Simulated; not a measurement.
C2H6GaNSi can be A, `C#C[SiH](N)[GaH2]`, or B, `C/N=[C]1/[SiH2][GaH]1`.

Computed with an electronic-structure code on PBE0-D4/def2-TZVP structures; ΔE is electronic, products minus reactants. CCSD(T)/CBS adds triple-zeta CCSD(T) − MP2 to the extrapolated MP2 energy (def2 sets, frozen cores). DFT in def2-TZVPP. B3LYP here is the variant with VWN-RPA as its local correlation; programs differ in this. For Ga outer-core shells are correlated without core-valence functions, which leaves a few kJ/mol of doubt a bond. Scalar relativity is left out up to krypton. Each species was taken in one conformer, which may not be the lowest.

Q: Which isomer does CCSD(T)/CBS put lower? Give the gap. (Best estimate.)

A: The calculation gave: A, by 171.4 kJ/mol.

Q: Give E(B) − E(A) in kJ/mol with B3LYP, CCSD/def2-TZVPP, r2SCAN-D4, ωB97M-V, B2PLYP, CCSD(T)/def2-SVP, MP2/def2-TZVPP. (Best estimate.)

A: the program gave: B3LYP 154.4, CCSD/def2-TZVPP 181.8, r2SCAN-D4 136.2, ωB97M-V 171.8, B2PLYP 165.1, CCSD(T)/def2-SVP 137.5, MP2/def2-TZVPP 178.3. None reverses the order clearly.

Q: Does the order hold for the free energy at 298.15 K (harmonic terms from PBE0-D4)? (Best estimate.)

A: Computed: Yes: G(B) − G(A) = +181.6 kJ/mol, for one conformer each. Modes under 60 cm⁻¹, often nearly free rotors, make the harmonic entropy too high.

Largest T1 diagnostic: 0.018.

From r2SCAN to r2SCAN0 (25 % exact exchange), in def2-TZVPP and without D4, E(B) − E(A) moves by +16.4 kJ/mol. At CCSD(T), def2-SVP lies −34.0 kJ/mol from the extrapolated value and def2-TZVPP −4.1 kJ/mol.

Wall times of runs on species here (11 atoms): PBE0-D4/def2-TZVPP single point (2 runs), 3.6 s each; CCSD(T)/def2-SVP single point (2 runs), 8.5 to 10 s each; PBE0-D4/def2-TZVP relaxation (2 runs), 68 to 71 s each; CCSD(T)/def2-TZVPP single point (2 runs), 3.4 to 3.9 min each. They ran on 4 threads of AMD EPYC 7B13 or Arm Neoverse V2. The hosts were shared, and the program was a development build.
